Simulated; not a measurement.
Pt(dmpe)Me2 (C₈H₂₂P₂Pt). The state is a singlet with charge 0. Geometry PBE-D4/def2-SVP.

Cartesian coordinates in Å:
```
Pt 1.185 -0.299 -0.186
P -0.017 1.620 0.254
C 0.107 2.286 1.971
C 0.195 3.134 -0.776
C -1.844 1.232 0.072
C -2.136 -0.195 0.555
P -0.852 -1.382 -0.125
C -1.561 -1.890 -1.752
C -1.082 -2.896 0.899
H -0.551 3.165 2.132
H 1.161 2.572 2.161
H -0.157 1.485 2.689
H -0.494 3.950 -0.474
H 0.022 2.873 -1.838
H 1.242 3.481 -0.677
H -2.072 1.329 -1.012
H -2.465 1.985 0.603
H -3.163 -0.522 0.286
H -2.054 -0.255 1.662
H -2.570 -2.341 -1.651
H -1.613 -1.005 -2.416
H -0.873 -2.621 -2.221
H -2.124 -3.275 0.870
H -0.394 -3.677 0.520
H -0.795 -2.670 1.945
C 2.255 -2.084 -0.528
H 2.408 -2.605 0.445
H 3.256 -1.888 -0.963
H 1.725 -2.792 -1.205
C 3.040 0.694 -0.283
H 3.386 0.695 -1.341
H 3.799 0.144 0.313
H 3.031 1.749 0.069
```

In the def2 sets Pt takes a core potential; there is no spin–orbit coupling.

Problem. Estimate the orbital energies around the gap (eV) with PBE-D4/def2-SVP, PBE-D4/def2-TZVP, PBE0-D4/def2-SVP, PBE0-D4/def2-TZVP, BHLYP-D4/def2-TZVP.

Solution. 
```csv
orbital,PBE-D4/def2-SVP,PBE-D4/def2-TZVP,PBE0-D4/def2-SVP,PBE0-D4/def2-TZVP,BHLYP-D4/def2-TZVP
HOMO−13,-8.56,-8.57,-9.93,-9.92,-11.27
HOMO−12,-8.49,-8.52,-9.91,-9.88,-11.13
HOMO−11,-8.35,-8.38,-9.77,-9.75,-11.06
HOMO−10,-8.26,-8.36,-9.71,-9.73,-10.95
HOMO−9,-8.08,-8.13,-9.51,-9.53,-10.85
HOMO−8,-7.94,-8.02,-9.37,-9.39,-10.70
HOMO−7,-7.82,-7.83,-9.17,-9.16,-10.46
HOMO−6,-7.55,-7.65,-8.95,-8.99,-10.23
HOMO−5,-5.73,-5.79,-7.03,-7.04,-8.26
HOMO−4,-5.27,-5.36,-6.58,-6.62,-7.83
HOMO−3,-5.20,-5.29,-6.42,-6.46,-7.73
HOMO−2,-5.16,-5.24,-6.36,-6.40,-7.51
HOMO−1,-5.05,-5.14,-6.25,-6.30,-7.22
HOMO,-4.54,-4.64,-5.67,-5.74,-6.71
LUMO,-0.49,-0.74,0.21,0.02,0.79
LUMO+1,0.17,-0.25,0.97,0.50,1.08
LUMO+2,0.52,0.13,1.41,0.95,1.58
LUMO+3,0.61,0.28,1.49,1.14,1.91
LUMO+4,0.80,0.50,1.69,1.38,2.09
LUMO+5,1.02,0.58,1.89,1.45,2.33
```

Wall-clock times with 33 atoms in the input: PBE-D4/def2-SVP single point, 4.5 s; PBE0-D4/def2-SVP single point, 8.5 s; PBE-D4/def2-TZVP single point, 13 s; BHLYP-D4/def2-TZVP single point, 21 s; PBE0-D4/def2-TZVP single point, 24 s. They ran on 6 threads of Intel Xeon at 2.7 GHz. Launch command: `dft run in.yaml --threads 6 --pin off --events-out ev --progress --plain --max-ram 7833MiB`. This isn't a like-for-like benchmark. The hosts were shared, and the program was a development build.
